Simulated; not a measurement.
Values are calculated unless marked as measured or tabulated.
All-electron atom: Li in [He] 2s1 (the NIST ground configuration). Code: a radial shooting solver on a logarithmic mesh with Libxc functionals. Model: scalar-relativistic Kohn-Sham, PBEsol, spin-polarised, spherical densities, point nucleus; open shells are filled with parallel spins first.

Unscreened Slater integrals over Kohn-Sham orbitals (hartree). They are taken over the spin-up orbitals.

\begin{tabular}{lr}
integral & value \\ \hline
F0(2s,2s) & 0.23768 \\
F0(2s,1s) & 0.33011 \\
G0(2s,1s) & 0.017817 \\
F0(1s,1s) & 1.6263 \\
\end{tabular}

Time and hardware: the calculation behind this took 0.06 s of wall time on one thread (processor not recorded).
